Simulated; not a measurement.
`NC#C[SiH3]` + H₂O → `OC#C[SiH3]` + NH₃ at 700 K and 1 bar (formal hydrolysis of a C–N bond).

Isolated molecules relaxed with PBE0-D4/def2-TZVP; ΔE leaves out vibrations. CCSD(T)/CBS is the MP2 limit (def2-TZVPP, def2-QZVPP) plus CCSD(T) − MP2 in def2-TZVPP, frozen cores. This one scheme is used for every species. Each species was taken in one conformer, which may not be the lowest.

```tsv
species	CCSD(T)/CBS energy (Eh)	H − E (kJ/mol)	S (J/(mol·K))
`NC#C[SiH3]`	-422.82576	227.8	433.2
H₂O	-76.37941	80.5	218.4
`OC#C[SiH3]`	-442.68068	191.0	418.9
NH₃	-56.50880	116.9	226.5
```

H − E and S are ideal-gas, rigid-rotor, harmonic terms from PBE0-D4/def2-TZVP, for one conformer and one mirror image of each species. 1 Eh = 2625.50 kJ/mol, R = 8.31446 J/(mol·K).

Question: By hand: ΔE, ΔH, ΔS and ΔG.

Answer: ΔE = (-442.68068) + (-56.50880) − (-422.82576) − (-76.37941) = 0.01569 Eh = 41.2 kJ/mol. Δ(H − E) = 191.0 + 116.9 − 227.8 − 80.5 = -0.4, so ΔH = 40.8 kJ/mol. ΔS = 418.9 + 226.5 − 433.2 − 218.4 = -6.2 J/(mol·K). ΔG = 40.8 − 700 × (-6.2)/1000 = 45.1 kJ/mol.

Question: By hand: the equilibrium constant, and the temperature at which ΔG would vanish if ΔH and ΔS stayed fixed.

Answer: log₁₀ K = −ΔG/(RT ln 10) = -3.4. ΔH and −TΔS have one sign here, so there is no such temperature.

The number of gas molecules stays the same, so ΔS is small and ΔH decides. A doubt of 5 kJ/mol in ΔE shifts log₁₀ K by 0.4 here. Other conformers and mirror images would add mixing entropy, several J/(mol·K) or more a flexible species. Modes under 60 cm⁻¹, often nearly free rotors, make the harmonic entropy too high. These are equilibria of isolated gas molecules and say nothing of rates. Largest T1 diagnostic: 0.013 (customary marks: 0.02 for closed shells, 0.045 for open ones).

ΔS is within the doubt of such terms, so its sign, and with it that verdict, could turn.

Wall-clock times of runs on species here (3 to 9 atoms): PBE0-D4/def2-TZVPP single point (4 runs), 0.2 to 2.8 s each; PBE0-D4/def2-TZVP relaxation (4 runs), 0.8 to 19 s each; MP2/def2-QZVPP single point (2 runs), 13 to 19 s each; PBE0-D4/def2-TZVP vibrational analysis (4 runs), 0.8 s to 2 min each. They ran on 2 to 4 threads of AMD EPYC 7R13 or Arm Neoverse V1 (where recorded). Some hosts were shared, and the program was a development build.
